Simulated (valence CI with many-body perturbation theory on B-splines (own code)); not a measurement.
Sg90+: electric-dipole lines

Calculated by relativistic CI+MBPT: six valence electrons over a frozen Dirac-Fock core [Ne], radial functions for each j: 9 s, 9 p, 8 d, 6 f, 3 g, 1 h, with the one-electron correlation potential Σ1 (screened to all orders), the two-electron term Σ2, the three-electron term Σ3, Breit, model QED; selected single and double excitations, second order for the rest, scaled by the run's own slope (own B-spline code, finite nucleus).

No measured spectrum was set against this ion. As an estimate, large intervals hold to a few tenths of a per cent, small ones and those within an open d or f shell to about a per cent. Among the levels kept, up to 1500 cm⁻¹ of a level comes from second order outside the variational space, and about a tenth of that is noise between levels of different J, which matters for small intervals.

Lines 1 to 50 of 190 in falling wavelength, among levels below 2980.9 eV, chosen from the strongest by gf and those to the six lowest levels. Wavelengths and rates use the calculated energies. Electric multipoles are in the length gauge with retardation, E1 and E2 with the static RPA response of the core. Weak lines are less certain than strong ones. Lines between different terms over intervals too small for the method are left out, as are lines whose strength nearly cancels. The highest levels of a list are the least certain.

Levels are named by their leading jj configuration (3d3/2^4 stands for four electrons in 3d with j = 3/2), which in mixed levels can hold well under half, so a name can repeat and another be missing. Letters in brackets count levels of one name in rising energy.

```
λ vac (Å)                               Upper                               Lower   A (s⁻¹)  log gf  Branch %
    60.85  (3s 3p1/2^2 3p3/2^2 3d3/2) J=2 [a]  (3s^2 3p1/2 3p3/2^2 3d3/2) J=1 [d]  7.66e+08   -2.67       0.0
    51.84  (3s 3p1/2^2 3p3/2^2 3d3/2) J=2 [a]  (3s^2 3p1/2 3p3/2^2 3d3/2) J=2 [c]  1.63e+09   -2.48       0.0
    50.70  (3s 3p1/2^2 3p3/2^2 3d3/2) J=1 [b]  (3s^2 3p1/2 3p3/2^2 3d3/2) J=1 [d]  2.21e+09   -2.59       0.0
    48.64      (3s 3p1/2^2 3p3/2^2 3d3/2) J=3  (3s^2 3p1/2 3p3/2^2 3d3/2) J=2 [c]  7.73e+09   -1.72       0.1
    47.07      (3s 3p1/2^2 3p3/2^2 3d3/2) J=0  (3s^2 3p1/2 3p3/2^2 3d3/2) J=1 [d]  5.27e+09   -2.76       0.0
    46.12  (3s 3p1/2^2 3p3/2^2 3d3/2) J=1 [b]  (3s^2 3p1/2 3p3/2^2 3d3/2) J=1 [c]  2.75e+09   -2.58       0.0
    45.40      (3s 3p1/2^2 3p3/2^2 3d3/2) J=3  (3s^2 3p1/2 3p3/2^2 3d3/2) J=3 [b]  2.40e+09   -2.28       0.0
    44.87  (3s 3p1/2^2 3p3/2^2 3d3/2) J=2 [b]  (3s^2 3p1/2 3p3/2^2 3d3/2) J=1 [d]  6.39e+09   -2.02       0.0
    44.53      (3s 3p1/2^2 3p3/2^2 3d3/2) J=4  (3s^2 3p1/2 3p3/2^2 3d3/2) J=3 [b]  2.07e+10   -1.26       0.2
    44.28  (3s 3p1/2^2 3p3/2^2 3d3/2) J=1 [b]  (3s^2 3p1/2 3p3/2^2 3d3/2) J=2 [c]  2.77e+09   -2.61       0.0
    43.10      (3s 3p1/2^2 3p3/2^2 3d3/2) J=0  (3s^2 3p1/2 3p3/2^2 3d3/2) J=1 [c]  9.71e+09   -2.57       0.0
    41.68      (3s 3p1/2^2 3p3/2^2 3d3/2) J=3  (3s^2 3p1/2 3p3/2^2 3d3/2) J=2 [b]  1.04e+09   -2.72       0.0
    41.59  (3s^2 3p1/2 3p3/2 3d3/2^2) J=3 [a]  (3s^2 3p1/2 3p3/2^2 3d3/2) J=2 [c]  1.10e+09   -2.70       0.0
    41.25  (3s 3p1/2^2 3p3/2^2 3d3/2) J=2 [b]  (3s^2 3p1/2 3p3/2^2 3d3/2) J=1 [c]  1.99e+10   -1.59       0.1
    41.08      (3s^2 3p1/2 3p3/2 3d3/2^2) J=2  (3s^2 3p1/2 3p3/2^2 3d3/2) J=3 [b]  2.21e+09   -2.55       0.0
    40.07  (3s 3p1/2^2 3p3/2^2 3d3/2) J=2 [c]  (3s^2 3p1/2 3p3/2^2 3d3/2) J=1 [d]  1.60e+10   -1.72       0.0
    39.77  (3s 3p1/2^2 3p3/2^2 3d3/2) J=2 [b]  (3s^2 3p1/2 3p3/2^2 3d3/2) J=2 [c]  8.17e+09   -2.01       0.0
    39.24  (3s 3p1/2^2 3p3/2^2 3d3/2) J=2 [a]  (3s^2 3p1/2 3p3/2^2 3d3/2) J=3 [a]  6.88e+09   -2.10       0.1
    39.20  (3s^2 3p1/2 3p3/2 3d3/2^2) J=3 [a]  (3s^2 3p1/2 3p3/2^2 3d3/2) J=3 [b]  6.68e+09   -1.97       0.0
    38.95  (3s 3p1/2^2 3p3/2^2 3d3/2) J=1 [a]  (3s^2 3p1/2 3p3/2^2 3d3/2) J=1 [b]  1.92e+10   -1.88       0.2
    38.90            (3s 3p1/2^2 3p3/2^3) J=2            (3s^2 3p1/2 3p3/2^3) J=2  2.75e+10   -1.51       0.1
    38.37      (3s 3p1/2^2 3p3/2^2 3d3/2) J=3      (3s^2 3p1/2 3p3/2^2 3d3/2) J=4  5.16e+09   -2.10       0.0
    38.35  (3s^2 3p1/2 3p3/2 3d3/2^2) J=3 [b]  (3s^2 3p1/2 3p3/2^2 3d3/2) J=2 [c]  3.31e+09   -2.29       0.0
    38.01      (3s^2 3p1/2 3p3/2 3d3/2^2) J=2  (3s^2 3p1/2 3p3/2^2 3d3/2) J=2 [b]  6.72e+09   -2.14       0.1
    37.97  (3s 3p1/2^2 3p3/2^2 3d3/2) J=2 [a]  (3s^2 3p1/2 3p3/2^2 3d3/2) J=2 [a]  3.53e+10   -1.42       0.4
    37.91  (3s 3p1/2^2 3p3/2^2 3d3/2) J=1 [c]  (3s^2 3p1/2 3p3/2^2 3d3/2) J=1 [c]  2.31e+10   -1.83       0.0
    37.74      (3s 3p1/2^2 3p3/2^2 3d3/2) J=4      (3s^2 3p1/2 3p3/2^2 3d3/2) J=4  3.55e+10   -1.17       0.3
    37.61  (3s 3p1/2^2 3p3/2^2 3d3/2) J=1 [a]      (3s^2 3p1/2 3p3/2^2 3d3/2) J=0  1.55e+10   -2.01       0.1
    37.40            (3s 3p1/2^2 3p3/2^3) J=2            (3s^2 3p1/2 3p3/2^3) J=1  4.75e+10   -1.30       0.2
    37.38      (3s 3p1/2^2 3p3/2^2 3d3/2) J=3  (3s^2 3p1/2 3p3/2^2 3d3/2) J=3 [a]  3.95e+10   -1.24       0.3
    37.33  (3s 3p1/2^2 3p3/2^2 3d3/2) J=1 [a]  (3s^2 3p1/2 3p3/2^2 3d3/2) J=2 [a]  1.88e+10   -1.93       0.2
    37.07  (3s^2 3p1/2 3p3/2^2 3d3/2) J=1 [a]            (3s^2 3p1/2 3p3/2^3) J=2  1.90e+10   -1.93       0.3
    36.79      (3s 3p1/2^2 3p3/2^2 3d3/2) J=4  (3s^2 3p1/2 3p3/2^2 3d3/2) J=3 [a]  2.02e+10   -1.43       0.2
    36.66  (3s 3p1/2^2 3p3/2^2 3d3/2) J=1 [c]  (3s^2 3p1/2 3p3/2^2 3d3/2) J=2 [c]  1.33e+10   -2.10       0.0
    36.61  (3s 3p1/2^2 3p3/2^2 3d3/2) J=2 [a]  (3s^2 3p1/2 3p3/2^2 3d3/2) J=1 [a]  4.47e+10   -1.35       0.5
    36.54      (3s^2 3p1/2 3p3/2 3d3/2^2) J=1  (3s^2 3p1/2 3p3/2^2 3d3/2) J=2 [b]  8.52e+10   -1.29       1.0
    36.42      (3s^2 3p1/2 3p3/2 3d3/2^2) J=4  (3s^2 3p1/2 3p3/2^2 3d3/2) J=3 [b]  1.14e+10   -1.69       0.0
    36.40  (3s^2 3p1/2 3p3/2 3d3/2^2) J=3 [a]  (3s^2 3p1/2 3p3/2^2 3d3/2) J=2 [b]  5.27e+09   -2.14       0.0
    36.31  (3s^2 3p1/2 3p3/2 3d3/2^2) J=3 [b]  (3s^2 3p1/2 3p3/2^2 3d3/2) J=3 [b]  2.42e+10   -1.47       0.0
    36.23      (3s 3p1/2^2 3p3/2^2 3d3/2) J=3  (3s^2 3p1/2 3p3/2^2 3d3/2) J=2 [a]  3.23e+10   -1.35       0.2
    36.01  (3s 3p1/2^2 3p3/2^2 3d3/2) J=1 [a]  (3s^2 3p1/2 3p3/2^2 3d3/2) J=1 [a]  1.67e+10   -2.01       0.1
    35.95  (3s 3p1/2^2 3p3/2^2 3d3/2) J=2 [c]  (3s^2 3p1/2 3p3/2^2 3d3/2) J=2 [c]  3.02e+10   -1.53       0.0
    35.77  (3s^2 3p1/2 3p3/2^2 3d3/2) J=2 [a]            (3s^2 3p1/2 3p3/2^3) J=2  1.44e+10   -1.86       4.8
    35.71  (3s^2 3p1/2 3p3/2^2 3d3/2) J=1 [a]            (3s^2 3p1/2 3p3/2^3) J=1  2.09e+10   -1.92       0.3
    35.08  (3s 3p1/2^2 3p3/2^2 3d3/2) J=1 [b]  (3s^2 3p1/2 3p3/2^2 3d3/2) J=1 [b]  2.71e+10   -1.82       0.2
    34.99  (3s 3p1/2^2 3p3/2^2 3d3/2) J=2 [b]  (3s^2 3p1/2 3p3/2^2 3d3/2) J=2 [b]  6.04e+10   -1.26       0.3
    34.72      (3s^2 3p1/2 3p3/2 3d3/2^2) J=2  (3s^2 3p1/2 3p3/2^2 3d3/2) J=1 [b]  7.33e+09   -2.18       0.1
    34.71  (3s^2 3p1/2 3p3/2^2 3d3/2) J=3 [a]            (3s^2 3p1/2 3p3/2^3) J=2  1.14e+10   -1.84       0.9
    34.50  (3s^2 3p1/2 3p3/2^2 3d3/2) J=2 [a]            (3s^2 3p1/2 3p3/2^3) J=1  1.12e+10   -2.00       3.7
    34.49      (3s^2 3p1/2^2 3d3/2 3d5/2) J=2      (3s^2 3p1/2^2 3p3/2 3d5/2) J=1  1.40e+10   -1.90       0.6
```

(1) How does gf follow from A for the line at 36.61 Å?

Answers

(1) gf = 1.4992 × (2J+1)_upper × A / σ², with σ = 2731406 cm⁻¹ and 2J+1 = 5: gf = 0.0449.

Timing: the calculation behind this took 7.2 min (wall time) on one thread of Intel Xeon at 2.3 GHz. The host was shared with other jobs, which can slow a run.
